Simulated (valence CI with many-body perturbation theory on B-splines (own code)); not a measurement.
E1 transitions of Cm LXXXIV

Calculated by valence CI with perturbative core correlation (CI+MBPT): three valence electrons over a frozen Dirac-Fock core [Ne], radial functions for each j: 11 s, 11 p, 10 d, 8 f, 5 g, 2 h, with the one-electron correlation potential Σ1 (screened to all orders), the two-electron term Σ2, the three-electron term Σ3, Breit, model QED; selected single and double excitations, second order for the rest, scaled by the run's own slope (own B-spline code, finite nucleus).

The last digits are not significant, and no measured levels were compared; by estimate large intervals hold to a few tenths of a per cent, small ones and those within an open d or f shell to about a per cent.

Lines 201 to 250 of 585 in falling wavelength, among levels below 471.53 Ry, chosen from the strongest by gf and those to the six lowest levels. Wavelengths and rates use the calculated energies. Electric multipoles are in the length gauge with retardation, E1 and E2 with the static RPA response of the core. Weak lines are less certain than strong ones. Lines between different terms over intervals too small for the method are left out, as are lines whose strength nearly cancels. The highest levels of a list are the least certain.

Levels are named by their leading jj configuration (3d3/2^4 stands for four electrons in 3d with j = 3/2), which in mixed levels can hold well under half, so a name can repeat and another be missing. Letters in brackets count levels of one name in rising energy.

| λ vac (nm) | Upper | Lower | A (s⁻¹) | S (a.u.) with core polarisation | S without |
| --- | --- | --- | --- | --- | --- |
| 2.003 | (3p3/2 3d5/2^2) J=7/2 [b] | (3p3/2^2 3d5/2) J=7/2 | 7.89e+11 | 2.50e-02 | 2.53e-02 |
| 1.997 | (3d5/2^3) J=5/2 | (3p3/2 3d5/2^2) J=7/2 [a] | 3.92e+11 | 9.24e-03 | 9.33e-03 |
| 1.985 | (3p3/2 3d5/2^2) J=3/2 [b] | (3p3/2^2 3d5/2) J=1/2 | 4.62e+11 | 7.14e-03 | 7.21e-03 |
| 1.976 | (3s 3p1/2 3d5/2) J=5/2 [b] | (3s 3p1/2 3p3/2) J=3/2 [a] | 5.93e+09 | 1.36e-04 | 1.37e-04 |
| 1.963 | (3s 3p1/2 3d5/2) J=3/2 | (3s 3p1/2 3p3/2) J=3/2 [a] | 1.05e+11 | 1.56e-03 | 1.58e-03 |
| 1.181 | (3s^2 3p3/2) J=3/2 | (3s 3p1/2^2) J=1/2 | 1.07e+10 | 3.49e-05 | 3.53e-05 |
| 0.8200 | (3p3/2^2 3d5/2) J=7/2 | (3s 3p3/2 3d5/2) J=5/2 [b] | 6.87e+12 | 1.50e-02 | 1.51e-02 |
| 0.8189 | (3p3/2 3d3/2 3d5/2) J=9/2 [a] | (3s 3d3/2 3d5/2) J=7/2 [b] | 1.09e+12 | 2.94e-03 | 2.98e-03 |
| 0.8145 | (3p3/2 3d3/2 3d5/2) J=7/2 [a] | (3s 3d3/2 3d5/2) J=7/2 [b] | 2.60e+12 | 5.54e-03 | 5.60e-03 |
| 0.8114 | (3s 3p1/2 3p3/2) J=3/2 [a] | (3s^2 3p1/2) J=1/2 | 1.88e+11 | 1.98e-04 | 2.00e-04 |
| 0.8110 | (3p3/2 3d5/2^2) J=5/2 [a] | (3s 3d5/2^2) J=3/2 | 7.54e+12 | 1.19e-02 | 1.21e-02 |
| 0.8105 | (3p3/2 3d3/2 3d5/2) J=3/2 [a] | (3s 3d3/2 3d5/2) J=3/2 [b] | 4.85e+12 | 5.10e-03 | 5.16e-03 |
| 0.8103 | (3p3/2 3d3/2 3d5/2) J=5/2 [b] | (3s 3d3/2 3d5/2) J=3/2 [b] | 3.28e+12 | 5.16e-03 | 5.23e-03 |
| 0.8099 | (3p3/2^2 3d3/2) J=1/2 | (3s 3p3/2 3d3/2) J=1/2 [b] | 1.33e+13 | 6.98e-03 | 7.06e-03 |
| 0.8089 | (3p3/2^2 3d5/2) J=1/2 | (3s 3p3/2 3d5/2) J=3/2 [b] | 1.18e+13 | 6.19e-03 | 6.26e-03 |
| 0.8076 | (3s 3p3/2 3d5/2) J=5/2 [a] | (3s^2 3d5/2) J=5/2 | 4.14e+12 | 6.45e-03 | 6.53e-03 |
| 0.8073 | (3p1/2 3p3/2 3d5/2) J=7/2 [a] | (3s 3p1/2 3d5/2) J=5/2 [b] | 1.31e+12 | 2.73e-03 | 2.76e-03 |
| 0.8067 | (3p3/2 3d5/2^2) J=5/2 [a] | (3s 3d5/2^2) J=7/2 | 6.60e+12 | 1.03e-02 | 1.04e-02 |
| 0.8054 | (3p3/2 3d3/2 3d5/2) J=5/2 [a] | (3s 3d3/2 3d5/2) J=5/2 [b] | 4.41e+12 | 6.82e-03 | 6.90e-03 |
| 0.8053 | (3p3/2 3d5/2^2) J=7/2 [a] | (3s 3d5/2^2) J=7/2 | 4.38e+12 | 9.03e-03 | 9.13e-03 |
| 0.8047 | (3p3/2^2 3d5/2) J=7/2 | (3s 3p3/2 3d5/2) J=7/2 [b] | 5.80e+12 | 1.19e-02 | 1.21e-02 |
| 0.8047 | (3p3/2 3d3/2 3d5/2) J=5/2 [b] | (3s 3d3/2 3d5/2) J=5/2 [b] | 6.98e+12 | 1.08e-02 | 1.09e-02 |
| 0.8045 | (3p3/2^2 3d5/2) J=9/2 | (3s 3p3/2 3d5/2) J=7/2 [b] | 2.43e+13 | 6.26e-02 | 6.33e-02 |
| 0.8038 | (3p3/2 3d3/2 3d5/2) J=9/2 [a] | (3s 3d3/2 3d5/2) J=7/2 [a] | 1.18e+13 | 3.03e-02 | 3.06e-02 |
| 0.8038 | (3p3/2^2 3d3/2) J=7/2 | (3s 3p3/2 3d3/2) J=5/2 [c] | 3.87e+13 | 7.94e-02 | 8.03e-02 |
| 0.8035 | (3s 3p3/2^2) J=5/2 | (3s^2 3p3/2) J=3/2 | 8.00e+12 | 1.23e-02 | 1.24e-02 |
| 0.8031 | (3p3/2 3d5/2^2) J=9/2 | (3s 3d5/2^2) J=7/2 | 8.34e+12 | 2.13e-02 | 2.16e-02 |
| 0.8025 | (3p1/2 3p3/2^2) J=3/2 | (3s 3p1/2 3p3/2) J=1/2 | 1.18e+13 | 1.21e-02 | 1.22e-02 |
| 0.8024 | (3p3/2^2 3d3/2) J=3/2 [a] | (3s 3p3/2 3d3/2) J=3/2 [b] | 7.26e+12 | 7.41e-03 | 7.49e-03 |
| 0.8015 | (3p3/2 3d3/2 3d5/2) J=11/2 | (3s 3d3/2 3d5/2) J=9/2 | 3.37e+13 | 1.03e-01 | 1.04e-01 |
| 0.8014 | (3p1/2 3p3/2 3d5/2) J=3/2 [a] | (3s 3p1/2 3d5/2) J=3/2 | 9.06e+12 | 9.21e-03 | 9.31e-03 |
| 0.8011 | (3p3/2 3d3/2 3d5/2) J=7/2 [b] | (3s 3d3/2 3d5/2) J=5/2 [b] | 1.52e+13 | 3.09e-02 | 3.12e-02 |
| 0.8008 | (3p3/2 3d5/2^2) J=5/2 [a] | (3s 3d5/2^2) J=5/2 | 8.91e+12 | 1.36e-02 | 1.37e-02 |
| 0.8008 | (3p3/2 3d3/2 3d5/2) J=7/2 [b] | (3s 3d3/2 3d5/2) J=7/2 [b] | 1.16e+13 | 2.34e-02 | 2.37e-02 |
| 0.8003 | (3p3/2^2 3d5/2) J=1/2 | (3s 3p3/2 3d5/2) J=1/2 | 5.17e+12 | 2.61e-03 | 2.64e-03 |
| 0.7999 | (3p1/2 3p3/2 3d5/2) J=7/2 [a] | (3s 3p1/2 3d5/2) J=7/2 | 1.73e+12 | 3.50e-03 | 3.54e-03 |
| 0.7995 | (3p3/2 3d3/2^2) J=5/2 | (3s 3d3/2^2) J=5/2 | 5.27e+12 | 7.98e-03 | 8.07e-03 |
| 0.7995 | (3p3/2 3d5/2^2) J=7/2 [a] | (3s 3d5/2^2) J=5/2 | 1.66e+13 | 3.35e-02 | 3.39e-02 |
| 0.7994 | (3p3/2 3d3/2^2) J=7/2 | (3s 3d3/2^2) J=5/2 | 3.98e+13 | 8.03e-02 | 8.12e-02 |
| 0.7992 | (3s 3p3/2 3d3/2) J=5/2 [a] | (3s 3p1/2 3p3/2) J=3/2 [b] | 5.71e+12 | 8.63e-03 | 8.73e-03 |
| 0.7986 | (3s 3p3/2 3d5/2) J=3/2 [a] | (3s^2 3d5/2) J=5/2 | 2.76e+12 | 2.77e-03 | 2.80e-03 |
| 0.7984 | (3p3/2 3d5/2^2) J=11/2 | (3s 3d5/2^2) J=9/2 | 2.17e+13 | 6.54e-02 | 6.62e-02 |
| 0.7974 | (3p1/2 3p3/2 3d5/2) J=5/2 [a] | (3s 3p1/2 3d5/2) J=5/2 [b] | 6.57e+12 | 9.86e-03 | 9.97e-03 |
| 0.7972 | (3p1/2 3p3/2 3d3/2) J=5/2 [b] | (3s 3p1/2 3d3/2) J=3/2 [b] | 1.26e+13 | 1.89e-02 | 1.91e-02 |
| 0.7971 | (3p3/2 3d3/2 3d5/2) J=5/2 [c] | (3s 3d3/2 3d5/2) J=3/2 [b] | 7.05e+12 | 1.06e-02 | 1.07e-02 |
| 0.7970 | (3p3/2^2 3d3/2) J=5/2 | (3s 3p3/2 3d3/2) J=3/2 [b] | 2.48e+13 | 3.72e-02 | 3.76e-02 |
| 0.7967 | (3s 3p1/2 3d3/2) J=3/2 [a] | (3s 3p1/2^2) J=1/2 | 1.49e+11 | 1.49e-04 | 1.50e-04 |
| 0.7965 | (3p1/2 3p3/2 3d5/2) J=9/2 | (3s 3p1/2 3d5/2) J=7/2 | 7.51e+12 | 1.87e-02 | 1.89e-02 |
| 0.7964 | (3p3/2 3d5/2^2) J=3/2 [a] | (3s 3d5/2^2) J=1/2 | 1.22e+13 | 1.22e-02 | 1.23e-02 |
| 0.7961 | (3p3/2 3d5/2^2) J=1/2 | (3s 3d5/2^2) J=3/2 | 2.32e+13 | 1.15e-02 | 1.17e-02 |

Timing: the calculation behind this took 1.7 min of wall time on one thread of Arm Neoverse N1. The host was shared with other jobs.
